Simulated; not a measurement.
A small benchmark: atomisation enthalpy at 298 K

8 molecules of light elements (H to F); the atomisation enthalpy at 298 K in kJ/mol, computed less measured. Shapes, held fixed at every level: PBE0-D4/def2-TZVP. Flexible molecules stand in one conformer, not always the lowest. Thermal terms are harmonic and unscaled (PBE0-D4/def2-TZVP); the spin-orbit lowering of the free atoms is taken from their spectra. Programs: an electronic-structure code. Measured values: Active Thermochemical Tables, CRC Handbook of Chemistry and Physics.

Levels: A = r2SCAN-D4/def2-TZVPP; B = wB97M-V/def2-TZVPP; C = B2PLYP/def2-TZVPP.

```tsv
molecule	from tabulated heats	A	B	C
CO2 (carbon dioxide)	1609	+21	+3	-4
C3H5N (isocyanoethane)	3571	-19	+8	-32
C3H8O2 (1,2-propanediol)	4823	-5	+3	-65
C4H8O (isobutyraldehyde)	5076	+5	+5	-54
C5H7N (3-methylpyrrole)	5513	+16	+11	-52
C4H10O (diethyl ether)	5549	-3	+2	-64
C6H10 (cyclohexene)	6486	+11	+8	-72
C6H9N (cyclopentanecarbonitrile)	6692	-14	+3	-79
```

(1) Which level does best on this set, which worst, and which err to one side?

Answers

(1) 
```json
{"level": "r2SCAN-D4/def2-TZVPP", "kind": "meta-GGA", "mean error": "+1.5", "mean absolute error": "11.8", "worst case": "CO2"}
{"level": "wB97M-V/def2-TZVPP", "kind": "range-separated hybrid", "mean error": "+5.4", "mean absolute error": "5.4", "worst case": "C5H7N"}
{"level": "B2PLYP/def2-TZVPP", "kind": "double hybrid", "mean error": "-52.8", "mean absolute error": "52.8", "worst case": "C6H9N"}
```

On this set wB97M-V/def2-TZVPP has the smallest mean absolute error and B2PLYP/def2-TZVPP the largest. wB97M-V/def2-TZVPP is too high in 8 of 8; B2PLYP/def2-TZVPP is too low in 8 of 8. For B2PLYP/def2-TZVPP the error grows with the size of the molecule. The set is small.

Time and hardware: 32 timed runs behind this (inputs of 3 to 16 atoms) took 1.1 s to 4.1 min of wall time each (median 8 s), on 2 to 4 threads of various AMD EPYC, Arm Neoverse and Intel Xeon processors, plus one NVIDIA H100 GPU for 8 of the runs. The hosts and some GPUs were shared, and the program was a development build.
